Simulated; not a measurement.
Molecule: C₄H₇BO, net charge 0, singlet state. SMILES: C=CB(O)C=C
Coordinates optimised at B3LYP-D3(BJ)/def2-TZVP:
```
B
O 1 1.3677
H 2 0.9624 1 113.77
C 1 1.5567 2 117.48 3 -177.00
C 4 1.3350 1 123.48 2 -0.45
H 5 1.0844 4 120.92 1 0.30
H 5 1.0847 6 116.49 4 -179.99
H 4 1.0879 5 117.73 6 180.00
C 1 1.5653 2 121.48 3 3.54
C 9 1.3341 1 124.73 2 19.62
H 10 1.0843 9 122.85 1 178.00
H 10 1.0872 11 115.07 9 178.76
H 9 1.0881 10 117.04 11 0.86
```

Computed values are from the program. Valence correlation only, unless marked. Open shells are spin-unrestricted. Spin-orbit coupling is left out. No relativistic terms. CBS(X,Y): correlation extrapolated as X^-3; Hartree-Fock from the larger set.

The Hartree-Fock reference is unstable (checked in the largest basis), which strains HF and MP2. 

Problem. What is the T1 diagnostic at CCSD/cc-pVQZ?

Solution. 0.013.

Problem. What is the atomisation energy De at CCSD(T)/CBS(cc-pVTZ,cc-pVQZ)?

Solution. 1338.7 kcal/mol.

Problem. What is the total energy at CCSD(T)/CBS(cc-pVTZ,cc-pVQZ)?

Solution. -256.3970 Eh.

Problem. What is the dipole moment at CCSD(T)/aug-cc-pVDZ?

Solution. 1.25 D.
